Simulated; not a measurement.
Reactions of CH4F2GeO, SMILES `FC(F)[O][GeH3]`.

Gas-phase electronic energies from the program, PBE0-D4/def2-TZVP geometries. CCSD(T)/CBS adds triple-zeta CCSD(T) − MP2 to the extrapolated MP2 energy (def2 sets, frozen cores). This one scheme is used for every species, atoms too. For atomizations the MP2-based limit and the directly extrapolated one differ by several kJ/mol either way, and by 10 to 25 for some Ge, Se and Sn compounds, so smaller differences from it don't rank the levels. Functionals use def2-TZVPP. No spin–orbit coupling; open shells (•) take unrestricted orbitals. Spin–orbit coupling would lower the free atoms: a little for C, F, O; clearly for Ge. Bonds to Ge are less sure, by a few kJ/mol each and by 10 to 20 or more in all where they break to atoms, as the def2 sets lack core-valence functions. Scalar relativity is left out up to krypton. One conformer a species, not always the lowest.

```csv
reaction,ωB97X-V (kJ/mol),PBE0-D4 (kJ/mol)
`FC(F)[O][GeH3]` + `F[SiH]1CO1` → `F[Si]1([GeH3])CO1` + `OC(F)F`,14,-4
`FC(F)[O][GeH3]` + `CBC` → `C[B](C)[GeH3]` + `OC(F)F`,39,23
`FC(F)[O][GeH3]` + `C1=CN1` → `[GeH3][N]1C=C1` + `OC(F)F`,48,40
`FC(F)[O][GeH3]` + `C[SiH](C)CO` → `C[SiH](C)[GeH3]` + `OCOC(F)F`,40,28
`FC(F)[O][GeH3]` + `C=NC(C)F` → `C=N[CH](F)[GeH3]` + `COC(F)F`,146,138
`FC(F)[O][GeH3]` + `C[SiH2][GeH2][F]` → `[F][GeH2][GeH3]` + `C[SiH2]OC(F)F`,-68,-68
`FC(F)[O][GeH3]` → `[CH3][Ge]([OH])([F])[F]`,-298,-296
`FC(F)[O][GeH3]` → `F[CH]F`• + `[O][GeH3]`•,482,470
`FC(F)[O][GeH3]` → C• + 2 F• + Ge• + 4 H• + O•,3122,3081
`FC(F)[O][GeH3]` → `O[CH](F)[GeH2][F]`,-3,-6
```

(1) Give the CCSD(T)/CBS values in the same order. (An estimate is asked.)

Largest T1 diagnostic: 0.015, for `[O][GeH3]`•.

Answers

(1) The calculation gave: 10, 31, 42, 40, 144, -73, -322, 495, 3110, -11 kJ/mol.

Wall times of runs on species here (4 to 15 atoms): PBE0-D4/def2-TZVPP single point (21 runs), 0.85 to 6 s each on 2 to 4 threads, plus one NVIDIA H100 GPU for one of the runs; CCSD(T)/def2-TZVPP single point (21 runs), 2.6 s to 18 min each on 2 to 4 threads, plus one NVIDIA H100 GPU for 2 of the runs. They ran on various AMD EPYC, Arm Neoverse and Intel Xeon processors (where recorded). Some hosts and some GPUs were shared, and the program was a development build.
